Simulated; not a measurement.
Reactions of C₃H₆BF, SMILES `C=C(F)BC`.

Computed with an electronic-structure code on PBE0-D4/def2-TZVP structures; ΔE is electronic, products minus reactants. CBS: MP2 limit from def2 TZ/QZ plus the TZ coupled-cluster correction, frozen cores. This one scheme is used for every species. DFT in def2-TZVPP. For Br outer-core shells are correlated without core-valence functions, which leaves a few kJ/mol of doubt a bond. Scalar relativity is left out up to krypton. Each species was taken in one conformer, which may not be the lowest. Close contacts that the SMILES don't draw, and that count in the energies: Br···B 2.46 Å in `CBC(Cl)Br`.

```tsv
reaction	r2SCAN-D4 (eV)	PBE0-D4 (eV)	B2PLYP (eV)
`C=C(F)BC` + `[SiH3]S` → `CBS[SiH3]` + `C=CF`	-0.70	-0.71	-0.67
`C=C(F)BC` + `FC([SiH3])S` → `C=C(F)B[SiH3]` + `CC(F)S`	0.32	0.29	0.33
`C=C(F)BC` + `N[Si]1(F)C=N1` → `CB[Si]1(N)C=N1` + `C=C(F)F`	2.16	2.12	2.36
`C=C(F)BC` + `C[SiH2][AlH][OH]` → `CB[SiH2]C` + `C=[C](F)[AlH][OH]`	0.47	0.52	0.46
`C=C(F)BC` + H₂ → `BC` + `C=CF`	0.18	0.13	0.07
`C=C(F)BC` + `C=N` → `C=NBC` + `C=CF`	-0.98	-0.95	-0.94
`C=C(F)BC` + H₂O → `C=C(O)F` + `BC`	0.66	0.68	0.70
`C=C(F)BC` + `OCC(O)O` → `C=C(F)BO` + `CC(O)CO`	-1.44	-1.43	-1.50
`C=C(F)BC` + `C=CC` → `C=C(C)BC` + `C=CF`	0.07	0.05	0.07
`C=C(F)BC` + `ClCBr` → `CBC(Cl)Br` + `C=CF`	-0.02	-0.01	0.05
```

Problem. Give the CCSD(T)/CBS values in the same order. (Best estimate.)

Solution. The calculation gave: -0.69, 0.31, 2.43, 0.45, 0.12, -0.85, 0.82, -1.52, 0.04, -0.01 eV.

Largest T1 diagnostic: 0.018, for `CB[Si]1(N)C=N1`.

Wall-clock times of runs on species here (2 to 14 atoms): PBE0-D4/def2-TZVPP single point (26 runs), 0.05 to 7 s each; r2SCAN-D4/def2-TZVPP single point (26 runs), 0.2 to 10 s each; CCSD(T)/def2-TZVPP single point (26 runs), 0.1 s to 14 min each; PBE0-D4/def2-TZVP vibrational analysis (21 runs), 0.15 s to 4.3 min each. They ran on 2 to 4 threads of various AMD EPYC, Arm Neoverse and Intel Xeon processors (where recorded). Some hosts were shared, so the times are rough. The program was a development build.
